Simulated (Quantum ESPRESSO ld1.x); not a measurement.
Fm34+, configuration [Kr] 4d10 4f14 5s2 5p4.

Calculated with ld1.x of Quantum ESPRESSO 7.5: Dirac Kohn-Sham, PBEsol, spin-unpolarised, spherical densities, point nucleus; open shells are shared between the two j in proportion to 2j + 1.

Energy parts (hartree):
total: -34382.29
kinetic: 44736.54
electron-nucleus: -88511.00
Hartree: 9901.55
exchange-correlation: -509.38

Orbitals (lengths in bohr, moments of r in powers of bohr; r(90%) holds 90 % of the orbital's charge):
| orbital | occ. | eigenvalue (hartree) | <r> | r(90%) | <1/r> | <r^2> |
|---|---|---|---|---|---|---|
| 1s1/2 | 2 | -5277.56 | 0.01197 | 0.0224 | 144.9 | 0.0002040 |
| 2s1/2 | 2 | -1050.22 | 0.04936 | 0.0787 | 37.35 | 0.002964 |
| 2p1/2 | 2 | -1016.15 | 0.03948 | 0.0677 | 37.15 | 0.002003 |
| 2p3/2 | 4 | -800.947 | 0.05088 | 0.0828 | 25.12 | 0.003158 |
| 3s1/2 | 2 | -300.478 | 0.1290 | 0.191 | 13.43 | 0.01923 |
| 3p1/2 | 2 | -285.150 | 0.1206 | 0.183 | 13.29 | 0.01713 |
| 3p3/2 | 4 | -234.312 | 0.1409 | 0.211 | 10.09 | 0.02312 |
| 3d3/2 | 4 | -211.171 | 0.1208 | 0.188 | 9.997 | 0.01714 |
| 3d5/2 | 6 | -201.400 | 0.1267 | 0.195 | 9.415 | 0.01870 |
| 4s1/2 | 2 | -107.276 | 0.2767 | 0.396 | 5.799 | 0.08659 |
| 4p1/2 | 2 | -100.219 | 0.2735 | 0.396 | 5.679 | 0.08531 |
| 4p3/2 | 4 | -86.1294 | 0.3109 | 0.448 | 4.586 | 0.1097 |
| 4d3/2 | 4 | -75.2607 | 0.3032 | 0.447 | 4.425 | 0.1057 |
| 4d5/2 | 6 | -72.7261 | 0.3136 | 0.461 | 4.222 | 0.1129 |
| 4f5/2 | 6 | -58.4693 | 0.2931 | 0.447 | 4.004 | 0.09912 |
| 4f7/2 | 8 | -57.7461 | 0.2979 | 0.453 | 3.928 | 0.1022 |
| 5s1/2 | 2 | -50.6230 | 0.5297 | 0.739 | 2.838 | 0.3129 |
| 5p1/2 | 1.33333 | -47.5276 | 0.5383 | 0.755 | 2.750 | 0.3243 |
| 5p3/2 | 2.66667 | -42.9683 | 0.5936 | 0.830 | 2.365 | 0.3939 |

The highest occupied level is 5p3/2 at -1169.2 eV. Summed over all electrons, <r^2> = 5.773 bohr^2, which gives a Langevin (diamagnetic) susceptibility term of -4.57 x 10^-6 cm^3/mol.

The calculation behind this took 0.69 s (wall time) on one thread (processor not recorded).
